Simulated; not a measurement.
Results of a calculation; reference values are marked as such.
All-electron atom: Pr2+ in [Xe] 4f3 (the NIST ground configuration).

Code: a radial shooting solver on a logarithmic mesh with Libxc functionals. Model: Dirac Kohn-Sham, PW91, spin-unpolarised, spherical densities, point nucleus; open shells are shared between the two j in proportion to 2j + 1.

Energy parts (eV):
part                      energy
total                 -251519.41
kinetic                270558.35
electron-nucleus      -613011.99
Hartree                 96854.73
exchange-correlation    -5920.50

Orbitals (lengths in bohr, moments of r in powers of bohr; <r^-3> diverges for s and p1/2):
orbital     occ.  eigenvalue (eV)  <r^-3>
1s1/2          2        -41796.91       -
2s1/2          2        -6731.856       -
2p1/2          2        -6363.136       -
2p3/2          4        -5880.710    7512
3s1/2          2        -1462.155       -
3p1/2          2        -1305.352       -
3p3/2          4        -1209.779    1530
3d3/2          4        -936.1553   252.0
3d5/2          6        -915.5559   228.4
4s1/2          2        -300.7115       -
4p1/2          2        -242.0478       -
4p3/2          4        -221.4686   330.3
4d3/2          4        -125.1747   45.12
4d5/2          6        -121.5662   40.44
5s1/2          2         -51.7902       -
5p1/2          2         -36.1628       -
5p3/2          4         -33.3377   44.91
4f5/2    1.28571         -14.1179   4.409
4f7/2    1.71429         -13.7701   4.264

The highest occupied level is 4f7/2 at -13.770 eV. For comparison, the ionisation energy in NIST's Atomic Spectra Database is 21.624 eV (measured). In exact Kohn-Sham theory the highest level is minus the ionisation energy, but local and semilocal functionals leave it too shallow, through self-interaction and a potential that decays too fast; potentials with the right tail come closer.

Beside tabulated values, note that spin-unpolarised runs miss the spin-polarisation part of the exchange energy of open shells.

The calculation behind this took 0.22 s of wall time on one thread (processor not recorded).
